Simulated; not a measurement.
Reactions of CH₇AlSi (`[AlH2][CH2][SiH3]`).

Computed with an electronic-structure code on PBE0-D4/def2-TZVP structures; ΔE is electronic, products minus reactants. CBS: MP2 limit from def2 TZ/QZ plus the TZ coupled-cluster correction, frozen cores. This one scheme is used for every species. Functionals use def2-TZVPP. B3LYP here is the variant with VWN-RPA as its local correlation; programs differ in this. For Ga outer-core shells are correlated without core-valence functions, which leaves a few kJ/mol of doubt a bond. Scalar relativity is left out up to krypton. One conformer a species, not always the lowest.

```tsv
reaction	HF/CBS(def2) (kcal/mol)	B3LYP-D4 (kcal/mol)	CCSD/CBS(def2) (kcal/mol)	PBE-D4 (kcal/mol)
`[AlH2][CH2][SiH3]` + H–F → `F[CH2][AlH2]` + SiH₄	24.8	27.4	31.5	28.9
`[AlH2][CH2][SiH3]` + `N=C(O)[SiH3]` → `N=C([SiH3])O[SiH3]` + `[CH3][AlH2]`	-20.1	-17.9	-17.4	-14.4
`[AlH2][CH2][SiH3]` + `[SiH3][AlH][SH]` → `[SiH3][AlH][S][SiH3]` + `[CH3][AlH2]`	-11.1	-12.4	-12.0	-12.5
`[AlH2][CH2][SiH3]` + `[OH][GaH2]` → `[AlH2][O][GaH2]` + `C[SiH3]`	-39.6	-35.5	-34.8	-31.4
```

Task: Give the CCSD(T)/CBS values in the same order. (Estimate.)

Result: The calculation gave: 32.2, -17.1, -12.3, -34.2 kcal/mol.

Largest T1 diagnostic: 0.015, for `[OH][GaH2]`.

Wall times of runs on species here (2 to 12 atoms): PBE-D4/def2-TZVPP single point (12 runs), 0.2 to 2.9 s each; PBE0-D4/def2-TZVP vibrational analysis (11 runs), 1.2 s to 2.1 min each. They ran on 2 to 4 threads of various Arm Neoverse and Intel Xeon processors (where recorded). Some hosts were shared, so the times are rough. The program was a development build.
